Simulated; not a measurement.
Q: All-electron atom: U in [Rn] 5f3 6d1 7s2. All-electron calculation, Dirac Kohn-Sham, BLYP, spin-unpolarised, spherical densities, point nucleus; open shells are shared between the two j in proportion to 2j + 1; speed of light set to 685.18 atomic units (5 times the physical value, a model run). Program: a radial shooting solver on a logarithmic mesh with Libxc functionals. Some entries of the table are withheld. Estimate them.

orbital     occ.  eigenvalue (eV)  r(max) (bohr)  <1/r> (bohr^-1)
1s1/2          2        -100931.0        0.01082            92.27
2s1/2          2        -17544.04            (1)            21.92
2p1/2          2        -16972.04        0.04530            21.97
2p3/2          4        -16860.62        0.04561            21.77
3s1/2          2        -4418.274         0.1588            8.609
3p1/2          2        -4139.140         0.1487            8.573
3p3/2          4        -4113.964         0.1493            8.520
3d3/2          4        -3594.890         0.1163            8.470
3d5/2          6        -3587.953         0.1165            8.453
4s1/2          2        -1112.190         0.3467            3.889
4p1/2          2        -983.5702         0.3434            3.812
4p3/2          4        -977.0927         0.3445            3.793
4d3/2          4        -738.4840         0.3320            3.641
4d5/2          6        -736.8588         0.3324            3.635
4f5/2          6        -407.1491         0.2824            3.396
4f7/2          8        -406.6814         0.2825            3.394
5s1/2          2        -242.0292         0.7145            1.800
5p1/2          2        -192.4012         0.7368            1.709
5p3/2          4        -190.8667         0.7392            1.702
5d3/2          4              (2)         0.7961            1.499
5d5/2          6              (3)         0.7970            1.497
6s1/2          2         -35.9956          1.533           0.7683
6p1/2          2              (4)          1.682           0.6774
6p3/2          4              (5)          1.689           0.6741
5f5/2    1.28571              (6)         0.9990              (7)
5f7/2    1.71429              (8)         0.9997              (9)
6d3/2        0.4          -3.5279          2.291           0.4327
6d5/2        0.6          -3.5046          2.296           0.4317
7s1/2          2          -3.2944          3.998           0.2660
7p1/2          0          -1.2660          5.122             (10)
7p3/2          0          -1.2497          5.147             (11)

A: 
(1) 2s1/2 r(max) (bohr): 0.05867
(2) 5d3/2 eigenvalue (eV): -104.8190
(3) 5d5/2 eigenvalue (eV): -104.5021
(4) 6p1/2 eigenvalue (eV): -22.2054
(5) 6p3/2 eigenvalue (eV): -21.9610
(6) 5f5/2 eigenvalue (eV): -9.3019
(7) 5f5/2 <1/r> (bohr^-1): 1.009
(8) 5f7/2 eigenvalue (eV): -9.2592
(9) 5f7/2 <1/r> (bohr^-1): 1.008
(10) 7p1/2 <1/r> (bohr^-1): 0.1994
(11) 7p3/2 <1/r> (bohr^-1): 0.1983

Timing: the calculation behind this took 0.21 s of wall time on one thread (processor not recorded).
